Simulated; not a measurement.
Values are calculated unless marked as measured or tabulated.
Question: The mean radii <r> (bohr) of the occupied orbitals of an atom or ion are listed with their occupations. Level of theory: Dirac Kohn-Sham, relativistic LDA (MacDonald-Vosko exchange, VWN5 correlation), spin-unpolarised, spherical densities, finite nucleus; Fermi nuclear charge, rms radius of each element as measured or else 0.836 A^(1/3) + 0.57 fm (a radial shooting solver on a logarithmic mesh with Libxc functionals).

| orbital | occ. | <r> |
|---|---|---|
| 1s1/2 | 2 | 0.01562 |
| 2s1/2 | 2 | 0.06496 |
| 2p1/2 | 2 | 0.05314 |
| 2p3/2 | 4 | 0.06225 |
| 3s1/2 | 2 | 0.1687 |
| 3p1/2 | 2 | 0.1592 |
| 3p3/2 | 4 | 0.1758 |
| 3d3/2 | 4 | 0.1523 |
| 3d5/2 | 6 | 0.1573 |
| 4s1/2 | 2 | 0.3708 |
| 4p1/2 | 2 | 0.3709 |
| 4p3/2 | 4 | 0.4056 |
| 4d3/2 | 4 | 0.4073 |
| 4d5/2 | 6 | 0.4182 |
| 4f5/2 | 6 | 0.4220 |
| 4f7/2 | 8 | 0.4277 |
| 5s1/2 | 2 | 0.7894 |
| 5p1/2 | 2 | 0.8265 |
| 5p3/2 | 4 | 0.8959 |
| 5d3/2 | 4 | 1.002 |

Name the element and its charge. Open shells, if any, fill j = l - 1/2 first.

Answer: Z = 84, polonium, charge +12: Po12+ in [Xe] 4f14 5d4. The 1s radius gives Z: for a bare nucleus <r> = (2 gamma + 1)/(2Z) with gamma = sqrt(1 - (Z/c)^2), 0.01536 bohr for Z = 84, and screening makes it slightly larger (0.01562 here). The occupations add up to 72, and the charge is Z minus that.

Timing: the run behind this took 0.17 s of wall time on one thread (processor not recorded).
